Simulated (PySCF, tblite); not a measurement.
Isomers of C8H9OP. Computed with GFN2-xTB (tblite): harmonic, unscaled wavenumbers at the GFN2-xTB geometry, gas phase. Errors from tens to a few hundred cm⁻¹ against measured bands are possible. One conformer each.

Electronic energies: PBE0/pcSseg-1 single points on the GFN2-xTB geometries (PySCF, gas phase).

| SMILES | electronic energy, lowest = 0 (kcal/mol) |
| --- | --- |
| CC(=O)c1cc(C)ccp1 | 0.0 |
| CC(=O)c1cpcc(C)c1 | 0.4 |
| C1=CP(c2ccco2)CC1 | 24.9 |
| C#CP(CC)c1ccoc1 | 60.2 |
| Cc1cpcc(C)c1C=O | 9.2 |
| CC(=O)c1cpccc1C | 5.1 |
| Cc1cc(C)pc(C=O)c1 | 6.1 |
| C=Pc1ccc(OC)cc1 | 27.5 |

How do GFN2-xTB zero-point energies change the relative energies?

```tsv
SMILES	ZPE (kcal/mol)	of it from modes above 1550 cm⁻¹	electronic (kcal/mol)	with ZPE, lowest = 0 (kcal/mol)	lowest mode (cm⁻¹)	rings
CC(=O)c1cc(C)ccp1	91.0	43.7	0.0	0.0	17i	1
CC(=O)c1cpcc(C)c1	91.1	41.6	0.4	0.6	12i	1
CC(=O)c1cpccc1C	91.1	41.6	5.1	5.2	21	1
Cc1cc(C)pc(C=O)c1	90.6	43.2	6.1	5.8	5	1
Cc1cpcc(C)c1C=O	91.3	41.1	9.2	9.6	13i	1
C1=CP(c2ccco2)CC1	91.9	43.9	24.9	25.8	15	2
C=Pc1ccc(OC)cc1	90.8	43.7	27.5	27.3	61	1
C#CP(CC)c1ccoc1	89.8	45.2	60.2	59.1	22	1
```

The zero-point energies span 2.1 kcal/mol, from `C#CP(CC)c1ccoc1` to `C1=CP(c2ccco2)CC1`. Slightly imaginary modes are left out of the zero-point energy: `CC(=O)c1cc(C)ccp1` 17.0i cm⁻¹, `CC(=O)c1cpcc(C)c1` 11.9i, 6.6i cm⁻¹ and `Cc1cpcc(C)c1C=O` 12.5i cm⁻¹. The order is unchanged.

And how do the electronic energies of GFN2-xTB itself compare?

`CC(=O)c1cc(C)ccp1` 0.0; `CC(=O)c1cpcc(C)c1` 2.2; `CC(=O)c1cpccc1C` 4.4; `Cc1cc(C)pc(C=O)c1` 4.1; `Cc1cpcc(C)c1C=O` 7.2; `C1=CP(c2ccco2)CC1` 3.9; `C=Pc1ccc(OC)cc1` 16.9; `C#CP(CC)c1ccoc1` 39.6 kcal/mol, lowest = 0. Against the energies above, taken from the same isomer `CC(=O)c1cc(C)ccp1`, the largest difference is 21.0 kcal/mol.

Wall times with 19 atoms in the input, where recorded: PBE0/pcSseg-1 NMR shielding in PySCF (8 runs), 45 s to 2.2 min each. They ran on one thread of various Arm Neoverse and Intel Xeon processors (where recorded). Some hosts were shared with other jobs.
